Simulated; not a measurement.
Reactions of AlBFH5OSi (`OB[SiH](F)[AlH2]`).

Gas-phase electronic energies from the program, PBE0-D4/def2-TZVP geometries. CBS: MP2 limit from def2 TZ/QZ plus the TZ coupled-cluster correction, frozen cores. This one scheme is used for every species. Functionals use def2-TZVPP. For Ge outer-core shells are correlated without core-valence functions, which leaves a few kJ/mol of doubt a bond. Scalar relativity is left out up to krypton. One conformer a species, not always the lowest. Close contacts that the SMILES don't draw, and that count in the energies: S···Al 2.53 Å in `F[SiH]([AlH2])S`.

```json
{"reaction": "`OB[SiH](F)[AlH2]` + H₂O → `O[SiH](F)[AlH2]` + `BO`", "HF/CBS(def2) (eV)": "-1.57", "CCSD(T)/def2-SVP (eV)": "-1.24", "B97M-V (eV)": "-1.24"}
{"reaction": "`OB[SiH](F)[AlH2]` + GeH₄ → `F[SiH]([AlH2])[GeH3]` + `BO`", "HF/CBS(def2) (eV)": "-0.36", "CCSD(T)/def2-SVP (eV)": "-0.29", "B97M-V (eV)": "-0.28"}
{"reaction": "`OB[SiH](F)[AlH2]` + `[CH3][AlH][SiH3]` → `[CH3][Al]([SiH3])[BH]O` + `F[SiH2][AlH2]`", "HF/CBS(def2) (eV)": "0.25", "CCSD(T)/def2-SVP (eV)": "0.26", "B97M-V (eV)": "0.41"}
{"reaction": "`OB[SiH](F)[AlH2]` + H₂S → `F[SiH]([AlH2])S` + `BO`", "HF/CBS(def2) (eV)": "-0.78", "CCSD(T)/def2-SVP (eV)": "-0.88", "B97M-V (eV)": "-0.96"}
{"reaction": "`OB[SiH](F)[AlH2]` + H₂ → `OB[SiH2][AlH2]` + H–F", "HF/CBS(def2) (eV)": "0.99", "CCSD(T)/def2-SVP (eV)": "0.73", "B97M-V (eV)": "0.94"}
{"reaction": "`OB[SiH](F)[AlH2]` → `O[BH][AlH2]` + `F[SiH]`", "HF/CBS(def2) (eV)": "2.01", "CCSD(T)/def2-SVP (eV)": "2.03", "B97M-V (eV)": "2.28"}
```

Question: Give the CCSD(T)/CBS values in the same order. (An estimate is asked.)

Answer: The calculation gave: -1.30, -0.40, 0.19, -0.97, 0.90, 2.20 eV.

Largest T1 diagnostic: 0.015, for `F[SiH]`.

Wall times of runs on species here (2 to 13 atoms): CCSD(T)/def2-SVP single point (16 runs), 0.1 to 6.5 s each; B97M-V/def2-TZVPP single point (16 runs), 0.15 to 11 s each; PBE0-D4/def2-TZVP relaxation (16 runs), 0.15 s to 3.3 min each; PBE0-D4/def2-TZVP vibrational analysis (16 runs), 0.15 s to 4.4 min each. They ran on 2 to 4 threads of various AMD EPYC, Arm Neoverse and Intel Xeon processors (where recorded). Some hosts were shared, so the times are rough. The program was a development build.
